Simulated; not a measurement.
Results of a calculation; reference values are marked as such.
The hassium ion Hs2+ inside a hard spherical wall (all orbitals vanish at R), configuration held at [Rn] 5f14 6d5 7s1 and not refilled when levels cross. Level of theory: scalar-relativistic Kohn-Sham, PBE, spin-polarised, spherical densities, point nucleus; open shells are filled with parallel spins first (spin-orbit coupling, left out, can overturn this in heavy ions) (a radial shooting solver on a logarithmic mesh with Libxc functionals). Eigenvalues in eV for spin up, with the zero of energy where the potential of the charges vanishes at infinity; a dash marks a level that is unbound or too diffuse for the functional's potential to be trusted. A positive occupied level is held by the wall or, in an anion where self-interaction has pushed it up, behind a barrier. The pressure on the wall is -dE/dV.

R (bohr)	E (hartree)	kinetic (hartree)	e(6p)	e(5f)	e(7s)	e(6d)	e(7p, empty)	e(7d, empty)	pressure (GPa)
free	-42624.0945	55472.837	-67.180	-62.256	-25.137	-24.346	-14.632	-	0
15	-42624.0945	55472.836	-67.180	-62.256	-25.137	-24.346	-14.632	-	< 0.0001
12	-42624.0945	55472.836	-67.180	-62.256	-25.137	-24.346	-14.632	-	< 0.0001
8	-42624.0945	55472.837	-67.178	-62.254	-25.136	-24.344	-14.601	-6.339	0.00298
7	-42624.0942	55472.842	-67.165	-62.239	-25.123	-24.332	-14.493	-5.428	0.0370
6	-42624.0914	55472.876	-67.078	-62.146	-25.032	-24.254	-14.052	-3.311	0.433
5	-42624.0693	55473.086	-66.630	-61.655	-24.497	-23.837	-12.393	1.794	4.80
4	-42623.9078	55474.212	-64.766	-59.536	-21.668	-21.911	-6.128	15.262	53.9
3.5	-42623.5900	55476.052	-62.438	-56.808	-17.190	-19.163	2.296	30.005	193
2.5	-42619.8487	55494.407	-47.997	-40.379	20.531	1.283	61.068	112.88	3700
2	-42609.2483	55541.358	-20.325	-14.054	98.102	41.471	164.95	240.72	23400

Time and hardware: 11 timed runs behind this needed 0.39 to 0.45 s of wall time each (median 0.41 s), on one thread of Intel Xeon Platinum 8375C. The hosts were shared, so the times are rough.
